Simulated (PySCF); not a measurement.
C2H7AlOS, SMILES [S]([Al]([CH3])[OH])C. Atoms are numbered in the order given.

```xyz
12

Al    -0.1273    -0.7787     0.0000
C      0.8045    -2.4976     0.0000
H      1.8989    -2.3625     0.0000
H      0.5425    -3.1002    -0.8875
H      0.5425    -3.1002     0.8875
O     -1.8317    -0.5770     0.0000
H     -2.4901    -1.2802     0.0000
S      0.9655     1.1082     0.0000
C     -0.4091     2.3427     0.0000
H     -1.3864     1.8429     0.0000
H     -0.3095     2.9690    -0.8967
H     -0.3095     2.9690     0.8967
```
Charge 0, spin multiplicity 1.

Geometry optimised at TPSSh-D3(BJ)/def2-SVP. The values are those of a single conformer.

These are PBE/def2-TZVP (PySCF) values and carry that method's errors.

ESP charges are fitted to the potential on shells at 1.4 to 2.0 van der Waals radii. Atomic charges (e):

```csv
atom,Mulliken,ESP fit,Löwdin,IAO,meta-Löwdin
Al1,0.48,0.85,-0.24,1.00,0.86
C2,-0.57,-0.85,-0.50,-0.82,-0.66
H3,0.15,0.20,0.14,0.17,0.14
H4,0.14,0.19,0.14,0.16,0.13
H5,0.14,0.19,0.14,0.16,0.13
O6,-0.51,-0.74,-0.12,-0.80,-0.76
H7,0.30,0.40,0.18,0.36,0.35
S8,-0.23,-0.36,0.41,-0.23,-0.22
C9,-0.33,-0.24,-0.49,-0.50,-0.39
H10,0.17,0.10,0.12,0.17,0.14
H11,0.14,0.13,0.11,0.16,0.13
H12,0.14,0.13,0.11,0.16,0.13
```
